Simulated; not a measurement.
Consider the formal exchange of groups at a C–N bond: `C=[C](N)[GaH][F]` + `[GaH3]` → `C=[C]([GaH2])[GaH][F]` + NH₃.

Isolated molecules relaxed with PBE0-D4/def2-TZVP; ΔE leaves out vibrations. CCSD(T)/CBS adds triple-zeta CCSD(T) − MP2 to the extrapolated MP2 energy (def2 sets, frozen cores). This one scheme is used for every species. DFT in def2-TZVPP. HSE06 is defined as in plane-wave codes. For Ga outer-core shells are correlated without core-valence functions, which leaves a few kJ/mol of doubt a bond. Scalar relativity is left out up to krypton. One conformer a species, not always the lowest.

| level | ΔE (kJ/mol) | difference from CCSD(T)/CBS |
| --- | --- | --- |
| PBE-D4 | -29.6 | 25.7 |
| revPBE-D4 | -29.0 | 26.3 |
| HSE06-D4 | -33.7 | 21.6 |
| BLYP | -29.5 | 25.8 |
| PBE0 | -31.3 | 24.0 |
| HSE06 | -31.4 | 23.9 |
| BHLYP | -34.5 | 20.8 |
| SCS-MP2/def2-TZVPP | -52.6 | 2.7 |
| CCSD/def2-TZVPP | -50.7 | 4.6 |
| SCS-MP2/def2-QZVPP | -53.8 | 1.5 |
| CCSD(T)/CBS | -55.3 | 0 |

Largest T1 diagnostic among the species: 0.014.

From BLYP to BHLYP (50 % exact exchange), in def2-TZVPP and without D4, ΔE moves by −5.0 kJ/mol. In def2-TZVPP, CCSD(T) changes the Hartree–Fock value by −11.8 kJ/mol (the triples alone add −1.2 kJ/mol) and MP2 changes it by −15.0 kJ/mol.

CCSD(T)/CBS has its own doubt, a few kJ/mol and more with outer-core shells, so smaller differences from it don't rank the levels.

Wall-clock times of runs on species here (4 to 10 atoms): HSE06-D4/def2-TZVPP single point, 1 s on 2 threads; PBE0-D4/def2-TZVP vibrational analysis (4 runs), 7.5 s to 2.2 min each on 2 to 4 threads, plus one NVIDIA H100 GPU for one of the runs. They ran on AMD EPYC 7R13 or Arm Neoverse V2 (where recorded). Some hosts and some GPUs were shared, so the times are rough. The program was a development build.
